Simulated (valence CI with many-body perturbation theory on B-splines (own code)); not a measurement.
Results of a calculation; reference values are marked as such.
## Hyperfine factors and g values of Rg LXXIII

Method: configuration interaction combined with many-body perturbation theory (CI+MBPT): three valence electrons over a frozen Dirac-Fock core [Kr], radial functions for each j: 9 s, 9 p, 10 d, 8 f, 5 g, 3 h, 1 i, with the one-electron correlation potential Σ1 (screened to all orders), the two-electron term Σ2, the three-electron term Σ3, Breit, model QED; selected single and double excitations, second order for the rest (own B-spline code, finite nucleus).

The last digits are not significant, and no measured levels were compared; by estimate large intervals hold to a few tenths of a per cent, small ones and those within an open d or f shell to about a per cent. The list stops below the first excitations out of the core. Only levels of the ground parity were solved; by the run's estimate the other parity begins above the list, which can be wrong where configurations are misplaced. The start configuration was taken from a lighter ion of the sequence.

A/g_I is the dipole constant over the nuclear g factor μ/I (μ in nuclear magnetons, uniformly magnetised nucleus), B/Q the quadrupole constant per barn. Both hold the static response of the core; the bare values leave it out. Large factors of s and p1/2 electrons are usually good to 5 to 10 %; those of open d and f shells near neutrality can be off by tens of per cent, and small factors of p3/2, d and f electrons come from cancelling terms and can be off by a factor of two or in sign, in half-filled shells by more. B is blank for J = 1/2, where it vanishes, and for nearly pure S terms. Energies count from the lowest level.

Levels are named by their leading jj configuration (3d3/2^4 stands for four electrons in 3d with j = 3/2), which in mixed levels can hold well under half, so a name can repeat and another be missing. Letters in brackets count levels of one name in rising energy.

```tsv
Level	E (cm⁻¹)	g	A/g_I (MHz)	A/g_I bare	B/Q (MHz/b)	B/Q bare
(4d3/2^3) J=3/2	0	0.765	151000	150000	-124000	-120000
(4d3/2^2 4d5/2) J=5/2 [a]	1186000	1.059	81100	82600	-69700	-68100
(4d3/2^2 4d5/2) J=3/2	1215300	1.142	63200	65700	-12200	-11700
(4d3/2^2 4d5/2) J=9/2	1242100	1.015	94300	95500	118000	112000
(4d3/2^2 4d5/2) J=7/2	1247000	1.024	91300	92600	51400	49000
(4d3/2^2 4d5/2) J=1/2	1247200	1.753	-84500	-75900		
(4d3/2^2 4d5/2) J=5/2 [b]	1385000	1.186	53100	56100	198000	191000
```

The calculation behind this needed 54 s (wall time) on one thread of Arm Neoverse V1. The host was shared, so the time is rough.
